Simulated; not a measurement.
Am III, configuration [Rn] 5f7. Method: Dirac Kohn-Sham, PBEsol, spin-unpolarised, spherical densities, finite nucleus; open shells are shared between the two j in proportion to 2j + 1; Fermi nuclear charge, rms radius 5.9048 fm; computed with a radial shooting solver on a logarithmic mesh with Libxc functionals.

Spin-orbit splittings of the eigenvalues, e(l+1/2) - e(l-1/2), with zeta = 2 splitting/(2l+1) and mean radii in bohr:

shell  occ.  splitting (eV)  zeta (eV)  <r> j=l-1/2  <r> j=l+1/2
2p        6            4492       2995      0.04334      0.05398
3p        6            1044      695.7       0.1314       0.1505
3d       10           208.0      83.19       0.1295       0.1351
4p        6           276.6      184.4       0.3015       0.3389
4d       10           50.35      20.14       0.3342       0.3452
4f       14           13.48      3.852       0.3314       0.3367
5p        6           68.15      45.43       0.6493       0.7293
5d       10           10.14      4.056       0.8093       0.8375
5f        7           1.174     0.3354        1.304        1.350
6p        6           10.69      7.125        1.553        1.803

Run time: the run behind this needed 0.15 s on one thread (processor not recorded).
